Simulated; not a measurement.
Species: the sulfur ion S4+. Configuration: [He] 2s1 2p6 3s2 4s1 (not the ground configuration).

Calculated with a radial shooting solver on a logarithmic mesh with Libxc functionals: non-relativistic Kohn-Sham, PBE, spin-polarised, spherical densities, point nucleus; open shells are filled with parallel spins first.

Energy parts (hartree):
total: -384.35320
kinetic: 383.98113
electron-nucleus: -880.04238
Hartree: 134.22612
exchange-correlation: -22.51806

Orbitals (lengths in bohr, moments of r in powers of bohr; <r^-3> diverges for s and p1/2):
| orbital | occ. | eigenvalue (hartree) | <r^-3> |
|---|---|---|---|
| 1s up | 1 | -92.02145 | - |
| 1s down | 1 | -91.94017 | - |
| 2s up | 1 | -11.12520 | - |
| 2s down | 0 | -10.96572 | - |
| 2p up | 3 | -9.19984 | 85.51 |
| 2p down | 3 | -9.05737 | 85.65 |
| 3s up | 1 | -2.81858 | - |
| 3s down | 1 | -2.79054 | - |
| 3p up | 0 | -2.33989 | 12.15 |
| 3p down | 0 | -2.31551 | 12.10 |
| 3d up | 0 | -1.67578 | 1.090 |
| 3d down | 0 | -1.64604 | 1.053 |
| 4s up | 1 | -1.19232 | - |
| 4s down | 0 | -1.12425 | - |
| 4f up | 0 | -0.70763 | 0.06187 |
| 5s up | 0 | -0.61945 | - |

The highest occupied level is 4s up at -32.445 eV. The configuration is held as typed, so some empty levels lie below it. The electron density at the nucleus is 2606 e/bohr^3. Spin moment in Bohr magnetons: 2. The density falls to 0.001 e/bohr^3 at r = 4.01 bohr. Virial ratio -V/T = 2.00097. The spin density at the nucleus is 103.74 e/bohr^3 (1s 1.31, 2s 98.19, 3s 0.14, 4s 4.10), a Fermi contact field of 5.44e+03 T. Summed over all electrons, <r^2> = 15.68 bohr^2, which gives a Langevin (diamagnetic) susceptibility term of -12.4 x 10^-6 cm^3/mol.

Time and hardware: the calculation behind this took 0.1 s of wall time on one thread (processor not recorded).
